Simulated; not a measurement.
Q: Species: the plutonium ion Pu20+. Configuration: [Xe] 4f14 5d6. Calculated with a radial shooting solver on a logarithmic mesh with Libxc functionals: Dirac Kohn-Sham, LB94 model potential, spin-unpolarised, spherical densities, finite nucleus; open shells fill j = l - 1/2 first; Fermi nuclear charge, rms radius 5.8948 fm. Some entries of the table are withheld. Estimate them.

| orbital | occ. | eigenvalue (eV) | r(max) (bohr) | <r> (bohr) |
|---|---|---|---|---|
| 1s1/2 | 2 | -122688.7 | 0.007811 | 0.01321 |
| 2s1/2 | 2 | -23490.25 | (1) | 0.05461 |
| 2p1/2 | 2 | -22728.36 | 0.03323 | 0.04402 |
| 2p3/2 | 4 | -18436.49 | 0.04246 | 0.05453 |
| 3s1/2 | 2 | -6310.131 | 0.1326 | 0.1423 |
| 3p1/2 | 2 | -5953.264 | 0.1225 | 0.1333 |
| 3p3/2 | 4 | -4958.869 | 0.1407 | 0.1521 |
| 3d3/2 | 4 | -4382.575 | 0.1080 | 0.1310 |
| 3d5/2 | 6 | -4182.890 | 0.1128 | 0.1365 |
| 4s1/2 | 2 | -1950.955 | 0.2948 | 0.3086 |
| 4p1/2 | 2 | -1787.541 | 0.2902 | 0.3061 |
| 4p3/2 | 4 | -1525.394 | 0.3254 | 0.3428 |
| 4d3/2 | 4 | -1261.591 | 0.3126 | 0.3379 |
| 4d5/2 | 6 | -1213.376 | 0.3226 | 0.3487 |
| 4f5/2 | 6 | -867.1225 | 0.2717 | 0.3336 |
| 4f7/2 | 8 | -854.1016 | 0.2761 | 0.3388 |
| 5s1/2 | 2 | -757.5879 | 0.6002 | 0.6215 |
| 5p1/2 | 2 | -690.7940 | (2) | 0.6393 |
| 5p3/2 | 4 | -619.7011 | (3) | 0.7064 |
| 5d3/2 | 4 | -517.2557 | 0.7186 | 0.7545 |
| 5d5/2 | 2 | -505.3308 | 0.7381 | 0.7734 |

A: 
(1) 2s1/2 r(max) (bohr): 0.04694
(2) 5p1/2 r(max) (bohr): 0.6135
(3) 5p3/2 r(max) (bohr): 0.6808

Cost: the calculation behind this needed 0.16 s of wall time on one thread (processor not recorded).
